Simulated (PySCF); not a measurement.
# Ag(CO)Br, CAgBrO: shieldings with and without spin–orbit coupling

Geometry:
```json
{"atom": "Ag1", "x (Å)": "0.091", "y (Å)": "0.003", "z (Å)": "-0.696"}
{"atom": "C2", "x (Å)": "-0.115", "y (Å)": "-0.085", "z (Å)": "1.307"}
{"atom": "O3", "x (Å)": "-0.229", "y (Å)": "-0.124", "z (Å)": "2.427"}
{"atom": "Br4", "x (Å)": "0.336", "y (Å)": "0.115", "z (Å)": "-3.069"}
```

Calculated values (PySCF 2.14.0): GIAO shieldings, PBE0/pcJ-1 (dyall-v2z on Ag, dyall-v2z on Br), gas phase, Gaussian nuclear model, PBE0-D3(BJ)/def2-SVP geometry.

Isotropic shieldings, Schrödinger Hamiltonian:
| atoms | σ (ppm) |
| --- | --- |
| Ag1 | 3174 |
| Br4 | 2813 |
| O3 | -57.0 |
| C2 | 10.1 |

(1) How do these values change with scalar relativity and with spin–orbit coupling?

(2) How much does spin–orbit coupling lower the total energy, and what happens to the HOMO–LUMO gap?

## Answers

(1) 
```
atoms  place against the nearest atom past Zn  scalar change  spin change  σ, full (ppm)
  Ag1                                  itself             +1         +775           3950
  Br4                                  itself            -18         +301           3096
   O3                            2 bonds away           +8.8         +1.6          -46.6
   C2                                  bonded           +2.2         -7.0            5.3
```

Scalar change: spin-free X2C less non-relativistic. Spin change: spin–orbit X2C less spin-free X2C; at a heavy nucleus it also holds the spin-dependent field terms, which shield all compounds of the element alike (a few ppm at F already). At C2 (bonded): deshielded by 7.0 ppm, so its chemical shift rises against a spin-free estimate.

(2) With screened-nuclear spin–orbit coupling the energy falls by 17.1 eV, nearly all of it in the cores of the heavy atoms; the gap goes from 4.58 to 4.39 eV.

Cost: 3 timed runs behind this (inputs of 4 atoms) took 45 s to 3.3 min of wall time each, on one thread of Arm Neoverse V2. The hosts were shared, so the times are rough.
